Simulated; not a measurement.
`C#C[O][GeH2][CH3]` + H₂ → `[CH3][GeH3]` + `C#CO`  (hydrogenolysis of a Ge–O bond)

Gas-phase electronic energies from the program, PBE0-D4/def2-TZVP geometries. CBS: MP2 limit from def2 TZ/QZ plus the TZ coupled-cluster correction, frozen cores. This one scheme is used for every species. For Ge outer-core shells are correlated without core-valence functions, which leaves a few kJ/mol of doubt a bond. Scalar relativity is left out up to krypton. One conformer a species, not always the lowest.

```
            species  CCSD(T)/CBS(def2) energy (Eh)
`C#C[O][GeH2][CH3]`                    -2268.98836
                 H₂                       -1.17544
      `[CH3][GeH3]`                    -2117.76728
             `C#CO`                     -152.38380
```

Q: Work out ΔE.

A: ΔE = (-2117.76728) + (-152.38380) − (-2268.98836) − (-1.17544) = 0.01272 Eh = +0.35 eV.

Largest T1 diagnostic among the species: 0.013.

The D4 term adds +0.11 eV with B3LYP and +0.06 eV with PBE0; it sums over pairs of atoms, weighted by their polarisabilities, and B3LYP, whose exchange is more repulsive, gets the larger term. In def2-TZVPP, CCSD(T) changes the Hartree–Fock value by +0.13 eV (the triples alone add +0.05 eV) and MP2 changes it by +0.22 eV.

B3LYP here is the variant with VWN-RPA as its local correlation; programs differ in this.

Wall times of runs on species here (2 to 11 atoms): PBE0-D4/def2-TZVPP single point (4 runs), 0.05 to 2.8 s each; CCSD(T)/def2-TZVPP single point (4 runs), 0.1 s to 4 min each. They ran on 2 to 4 threads of Arm Neoverse V2 (where recorded). Some hosts were shared, so the times are rough. The program was a development build.
